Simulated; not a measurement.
Coulomb parameter of the 5f shell of the californium ion Cf+ in the model configuration [Rn] 5f9 7s1 7p1, as a second difference U = [E(n + 1) + E(n - 1) - 2 E(n)] / (1)^2 with all orbitals relaxed. "Bare": the charge of the atom changes with n. "Screened": the 7p shell takes up the change at fixed total charge, which measures U(5f,5f) + U(7p,7p) - 2 U(5f,7p). All-electron calculation, scalar-relativistic Kohn-Sham, SCAN, spin-unpolarised, spherical densities, finite nucleus; meta-GGA in the generalised Kohn-Sham scheme; Fermi nuclear charge, rms radius 5.84 fm (estimated from 0.836 A^(1/3) + 0.57 fm). Program: a radial shooting solver on a logarithmic mesh with Libxc functionals.

[
 {"case": "start", "configuration": "[Rn] 5f9 7s1 7p1", "E - E(n) (eV)": "0.000"},
 {"case": "bare +1", "configuration": "[Rn] 5f10 7s1 7p1", "E - E(n) (eV)": "-11.840"},
 {"case": "bare -1", "configuration": "[Rn] 5f8 7s1 7p1", "E - E(n) (eV)": "25.007"},
 {"case": "screened +1", "configuration": "[Rn] 5f10 7s1", "E - E(n) (eV)": "-8.596"},
 {"case": "screened -1", "configuration": "[Rn] 5f8 7s1 7p2", "E - E(n) (eV)": "14.498"}
]

U(bare) = 13.168 eV, U(screened by 7p) = 5.903 eV, against the Slater integral F0(5f,5f) = 21.913 eV with frozen orbitals.

Time and hardware: 5 timed runs behind this needed 0.18 to 0.47 s of wall time each (median 0.18 s), on one thread (processor not recorded).
